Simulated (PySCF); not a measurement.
Compound: Mo(C6H5F)(CO)3, C₉H₅FMoO₃ (singlet state).
Bonds: Mo1–C2, Mo1–C4, Mo1–C5, Mo1–C6, Mo1–C7, Mo1–C8, Mo1–C14, Mo1–C16, Mo1–C18, C2–F3, C2–C4, C2–C8, C4–C5, C5–C6, C6–C7, C7–C8, C14–O15, C16–O17, C18–O19. Hydrogens: H9 on C4; H10 on C5; H11 on C6; H12 on C7; H13 on C8.

Computed by this run: PBE0-D3(BJ)/def2-SVP geometry optimisation, gas phase, def2 core potentials past Kr in PySCF; density fitting, grid level 1; the optimiser is geomeTRIC in internal coordinates, started from a GFN2-xTB structure with every atom displaced at random (about 0.03 Å).

Step 0: E = -20095.8379 eV
```
atom  x, y, z in Å  |  force x, y, z in eV/Å
Mo1     0.0373   -0.0738   -0.7068   -4.039   4.396   0.588
C2      1.2925   -0.3972    1.1297    3.420   2.634   0.507
F3      2.5364   -0.7617    1.1896    2.070  -0.876   0.091
C4      1.1090    1.0018    1.1429   -6.389  -1.848  -0.430
C5     -0.3449    1.3568    1.1120    2.712   1.136   0.627
C6     -1.3741    0.4184    1.1683    0.191  -1.671   0.329
C7     -1.0030   -0.9619    1.1559   -0.602   0.798   0.254
C8      0.3666   -1.3536    1.1518   -4.137  -1.055   0.379
H9      1.8097    1.7328    1.2953    2.217   1.725   0.110
H10    -0.6020    2.4223    1.2458    0.134  -0.295  -0.483
H11    -2.4243    0.7056    1.2931    0.218   0.025  -0.315
H12    -1.7958   -1.7025    1.2567    0.075  -0.184  -0.199
H13     0.5130   -2.3826    1.2352    1.031  -1.777   0.101
C14     1.4291   -0.1185   -1.9078    5.309  -1.526  -2.835
O15     2.3889   -0.2371   -2.5920   -2.237   0.652   1.154
C16    -0.6651    1.3879   -1.9302    0.323  -0.338   0.393
O17    -1.0524    2.2065   -2.6387    0.073  -0.245   0.259
C18    -0.8946   -1.2207   -1.9181   -0.648  -2.831  -1.076
O19    -1.3890   -2.0291   -2.5981    0.280   1.281   0.546
```

Step 1: E = -20096.9776 eV
```
atom  x, y, z in Å  |  force x, y, z in eV/Å
Mo1     0.0104   -0.0402   -0.7014   -0.704   0.792  -0.554
C2      1.3380   -0.3880    1.1758    0.378  -0.209  -0.057
F3      2.6025   -0.8023    1.2247   -0.183   0.460   0.050
C4      1.0199    0.9979    1.1485   -0.190   0.228   0.285
C5     -0.3485    1.3986    1.1176    0.641  -0.602   0.295
C6     -1.3662    0.4192    1.1840   -0.155  -0.453   0.034
C7     -1.0270   -0.9549    1.1743    0.325   0.361   0.083
C8      0.3424   -1.3715    1.1886   -0.982  -0.417   0.195
H9      1.7717    1.7740    1.2791    0.315  -0.163  -0.285
H10    -0.5913    2.4615    1.1899    0.003  -0.051  -0.281
H11    -2.4131    0.7040    1.2753   -0.058   0.089  -0.230
H12    -1.8195   -1.7017    1.2433    0.033  -0.024  -0.140
H13     0.5323   -2.4427    1.2654    0.450   0.122  -0.057
C14     1.5384   -0.1372   -1.9736    0.953  -0.336  -0.162
O15     2.4517   -0.2000   -2.6884   -1.060   0.156   0.662
C16    -0.6617    1.3819   -1.8735    0.245  -0.352   0.044
O17    -1.0537    2.2073   -2.5670   -0.234   0.450  -0.225
C18    -0.9313   -1.2805   -1.9380    0.075  -0.529   0.050
O19    -1.4578   -2.0320   -2.6399    0.148   0.479   0.293
```

Step 2: E = -20097.1063 eV
```
atom  x, y, z in Å  |  force x, y, z in eV/Å
Mo1    -0.0031   -0.0329   -0.6919   -0.304   0.469  -0.267
C2      1.3366   -0.3895    1.1872    0.203  -0.373  -0.079
F3      2.6115   -0.7627    1.2409   -0.230   0.098   0.024
C4      1.0283    0.9924    1.1468    0.074   0.173   0.265
C5     -0.3328    1.3736    1.1125   -0.030  -0.026   0.218
C6     -1.3742    0.4081    1.1693    0.111  -0.134   0.090
C7     -1.0310   -0.9585    1.1686    0.123  -0.037   0.066
C8      0.3332   -1.3817    1.1986   -0.180  -0.072   0.109
H9      1.8096    1.7553    1.2325   -0.012  -0.261  -0.207
H10    -0.5705    2.4363    1.1420   -0.071   0.065  -0.182
H11    -2.4228    0.7020    1.2174    0.034   0.088  -0.139
H12    -1.8204   -1.7102    1.2091    0.005  -0.030  -0.098
H13     0.5586   -2.4496    1.2661    0.241   0.204  -0.047
C14     1.5428   -0.1413   -1.9335   -0.236  -0.090   0.366
O15     2.4385   -0.1846   -2.6500    0.181   0.000  -0.160
C16    -0.6732    1.3962   -1.8688    0.087  -0.112  -0.066
O17    -1.0747    2.2379   -2.5437   -0.044   0.085   0.008
C18    -0.9364   -1.2849   -1.9081    0.149   0.015   0.154
O19    -1.4829   -2.0125   -2.6105   -0.101  -0.062  -0.057
```

**Question.** Estimate the geometry and energy of step 3. (The exact step hangs on the optimiser's Hessian estimate; all steps are aligned on step 2, rigid shifts and turns removed.)

**Answer.** E = -20097.1484 eV, largest force 0.371 eV/Å
```
atom  x, y, z in Å  |  force x, y, z in eV/Å
Mo1    -0.0151   -0.0208   -0.6833   -0.006   0.094  -0.108
C2      1.3366   -0.3956    1.1932   -0.057  -0.167  -0.049
F3      2.6099   -0.7582    1.2467   -0.099  -0.021   0.003
C4      1.0287    0.9862    1.1504    0.041   0.131   0.162
C5     -0.3320    1.3725    1.1132   -0.055   0.023   0.136
C6     -1.3734    0.4024    1.1650    0.081   0.019   0.128
C7     -1.0301   -0.9649    1.1653    0.021  -0.079   0.022
C8      0.3325   -1.3863    1.2025    0.081   0.066   0.044
H9      1.8309    1.7266    1.1909   -0.035  -0.095  -0.105
H10    -0.5750    2.4365    1.0979   -0.032  -0.016  -0.066
H11    -2.4199    0.7056    1.1751    0.007   0.037  -0.055
H12    -1.8156   -1.7225    1.1756   -0.005   0.014  -0.043
H13     0.5937   -2.4437    1.2550    0.081   0.054  -0.026
C14     1.5423   -0.1403   -1.8991   -0.308   0.020   0.186
O15     2.4399   -0.1786   -2.6121    0.319  -0.052  -0.181
C16    -0.6804    1.4071   -1.8638   -0.024   0.044  -0.083
O17    -1.0873    2.2604   -2.5234    0.036  -0.059   0.054
C18    -0.9432   -1.2852   -1.8848    0.030   0.136   0.039
O19    -1.5052   -2.0078   -2.5796   -0.078  -0.148  -0.060
```

The energy changes by -0.0421 eV. The first-order estimate −F·Δx gives -0.0658 eV and the mean of the old and new forces, exact on a quadratic surface, -0.0411 eV. The step makes an angle of 65° with the force vector and moves no atom by more than 0.055 Å.

What follows is the cost of the whole optimisation. Time: 9.7 min; peak memory 1.6 GiB. Hardware: one thread of an AMD EPYC 9R45, shared host with 96 logical CPUs at a one-minute load of 19.
